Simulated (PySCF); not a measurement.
## Spin-state energies of [Fe(NCO)4]2-

The complex [Fe(NCO)4]2- (charge -2) contains Fe(II), shell d6. The structure is a PBE0-D3(BJ)/def2-SVP, IEF-PCM water geometry optimised for multiplicity 5; coordination tetrahedral, point group D2d, metal–donor distances 2.01 Å.

```
13

Fe    0.0000    0.0000    0.0000
N     1.1934    1.1934    1.0868
C     1.8981    1.8981    1.7355
O     2.6064    2.6064    2.3926
N     1.1934   -1.1934   -1.0868
C     1.8981   -1.8981   -1.7355
O     2.6064   -2.6064   -2.3926
N    -1.1934   -1.1934    1.0868
C    -1.8981   -1.8981    1.7355
O    -2.6064   -2.6064    2.3926
N    -1.1934    1.1934   -1.0868
C    -1.8981    1.8981   -1.7355
O    -2.6064    2.6064   -2.3926
```

Method (PySCF 2.14, density fitting): CASSCF(6,5) with orbitals averaged over all microstates of the shell, strongly contracted NEVPT2 on the averaged canonical orbitals; basis x2c-TZVPall on the metal, x2c-SVPall elsewhere; spin-free X2C; IEF-PCM water; spin-orbit coupling by state interaction with the mean-field operator over all roots.

The unrestricted Kohn–Sham energies use the same basis, Hamiltonian, solvent and geometry. All energies are vertical, in cm⁻¹ above the lowest state with 2S+1 = 5; a negative value means that the lower spin is more stable. A dash marks a spin without a sound unrestricted solution.

| method | 2S+1 = 3 | 2S+1 = 1 |
| --- | --- | --- |
| TPSSh | 11680 | – |
| B3LYP | 12676 | – |
| PBE0 | 14874 | – |

**Question.** What do CASSCF and NEVPT2 in the d shell give?

**Answer.** 
```json
{"method": "CASSCF", "2S+1 = 3": "18777", "2S+1 = 1": "29549"}
{"method": "NEVPT2", "2S+1 = 3": "16440", "2S+1 = 1": "26842"}
```

**Question.** How does exact exchange act on the 2S+1 = 3 state?

**Answer.** From TPSSh (10 % exact exchange) to PBE0 (25 %) it moves by +3194 cm⁻¹ against the high-spin state, so more exact exchange favours high spin, the usual trend.

The functionals differ in more than their exact exchange.

The active space of the d orbitals alone lacks metal–ligand bonding pairs, which usually tilts NEVPT2 towards high spin.

Run times: 5 timed runs behind this (inputs of 13 atoms) took 37 to 98 s of wall time each (median 70 s), on one thread of Arm Neoverse V1. The hosts were shared, so the times are rough.
